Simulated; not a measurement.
The numbers below are computed, except where a source is named.
Ionisation of the actinium ion Ac30+, [Kr] 4d10 4f13, to Ac31+, [Kr] 4d10 4f12, under several functionals. Scalar-relativistic Kohn-Sham, spin-unpolarised, spherical densities, finite nucleus; a radial shooting solver on a logarithmic mesh with Libxc functionals.

functional,E(Ac30+) (hartree),Exc (hartree),IE (eV),-e(HOMO) (eV),<r> HOMO (bohr),IE error (eV)
exchange-only B88,-25273.0032,-408.9716,1149.2,1119.6,0.3565,+49.2
exchange-only r2SCAN,-25274.3318,-407.8440,1150.6,1121.1,0.3565,+50.6
PBEsol,-25268.7052,-404.7491,1151.2,1121.6,0.3564,+51.2
RPBE,-25275.9964,-412.0170,1151.2,1121.6,0.3564,+51.2
BP86,-25277.6819,-413.6790,1151.4,1121.8,0.3563,+51.4
"LDA (Slater exchange, VWN5 correlation)",-25261.6118,-397.6878,1151.6,1122.0,0.3564,+51.6
B86b exchange with PBE correlation,-25276.7427,-412.7375,1151.4,1121.8,0.3564,+51.4
exchange-only LDA,-25254.3656,-390.4107,1148.7,1119.1,0.3565,+48.7

NIST Atomic Spectra Database: 1100 eV (theoretical). Closest: exchange-only LDA. The Delta-SCF values span 2.92 eV, the total energies 23.32 hartree. The highest occupied level is 4f. Spin polarisation and multiplet splitting are left out, so open shells lie too high by an amount that depends on their filling. Spin-orbit splitting is averaged out at the scalar-relativistic level.

Beside tabulated values, note that spin-unpolarised runs miss the spin-polarisation part of the exchange energy of open shells, and scalar-relativistic runs lack spin-orbit coupling.

Cost: 16 timed runs behind this needed 0.12 to 0.15 s of wall time each (median 0.14 s), on one thread (processor not recorded).
